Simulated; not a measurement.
Reactions of CH₇BOSi (`B[SiH2]OC`).

Computed with an electronic-structure code on PBE0-D4/def2-TZVP structures; ΔE is electronic, products minus reactants. CCSD(T)/CBS adds triple-zeta CCSD(T) − MP2 to the extrapolated MP2 energy (def2 sets, frozen cores). This one scheme is used for every species. For Br outer-core shells are correlated without core-valence functions, which leaves a few kJ/mol of doubt a bond. Scalar relativity is left out up to krypton. Each species was taken in one conformer, which may not be the lowest. Close contacts that the SMILES don't draw, and that count in the energies: F···B 1.84 Å in `B[SiH2][SiH2]CF`.

Q: Order these by ΔE at CCSD(T)/CBS, lowest first. (Estimate.)
A. `B[SiH2]OC` + `CC1C[SiH2]1` → `BC1C[SiH2]1` + `CO[SiH2]C`
B. `B[SiH2]OC` + `N[SiH3]` → `B[SiH2]N[SiH3]` + CH₃OH
C. `B[SiH2]OC` + `BC(O)[SiH3]` → `BC([SiH3])OC` + `B[SiH2]O`
D. `B[SiH2]OC` + `FC[SiH3]` → `B[SiH2][SiH2]CF` + CH₃OH
E. `B[SiH2]OC` + `CC(F)Br` → `BCC(F)Br` + `CO[SiH3]`
F. `B[SiH2]OC` + `C[SiH3]` → `B[SiH2]C[SiH3]` + CH₃OH

A: A (-1.42 eV), E (-0.26 eV), C (-0.10 eV), B (+0.34 eV), D (+0.66 eV), F (+0.88 eV).

Largest T1 diagnostic: 0.014, for `B[SiH2][SiH2]CF`.

Wall times of runs on species here (6 to 14 atoms): PBE0-D4/def2-TZVP relaxation (17 runs), 2.9 to 60 s each; PBE0-D4/def2-TZVP vibrational analysis (13 runs), 15 s to 3.8 min each. They ran on 2 to 4 threads of Arm Neoverse V1 or Arm Neoverse V2 (where recorded). Some hosts were shared, and the program was a development build.
